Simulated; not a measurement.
```yaml
crystal:
  periodic: [false, false, false]
  atoms:
    - {symbol: Cu, position_ang: [1.809259, -0.275613, -1.034087]}
    - {symbol: Cu, position_ang: [0.887365, -1.299974, 0.930335]}
    - {symbol: Cu, position_ang: [0.778561, 1.281527, 0.761217]}
    - {symbol: Cu, position_ang: [-1.517282, -0.561498, 0.676598]}
    - {symbol: Cu, position_ang: [-0.549590, 0.677409, -1.263891]}
    - {symbol: Se, position_ang: [-2.599206, 1.277268, 1.490494]}
    - {symbol: Se, position_ang: [-0.683731, -2.513157, -0.301903]}
    - {symbol: Se, position_ang: [-1.044728, 2.566077, 0.028576]}
    - {symbol: Se, position_ang: [2.774733, 0.090129, 1.102473]}
    - {symbol: Se, position_ang: [0.144619, -1.242167, -2.389802]}
basis:
  gaussian: {orbitals: def2-TZVPD}
total_charge: -1
magnetization: {spin_polarized: true, initial_magnetization: 2}
hamiltonian: {xc: pbe0, dispersion: d4}
scf: {omitted_lower_state_checks: [starts]}
output: {orbitals: {seedname: orbitals}}
```

```sh
$ dft run in.yaml --threads 6 --pin off --events-out ev --progress --plain --max-ram 7833MiB
```

(1) Does this run fit into the memory that it is given?

Answers

(1) No. It has 525 basis functions, and the program plans for 17 GiB where 8 GiB are given.

Timing: the PBE0-D4/def2-TZVPD single point behind this (10 atoms in its input) lasted 15 s of wall time on 6 threads of Arm Neoverse V1. The host was shared with other jobs. The program was a development build.
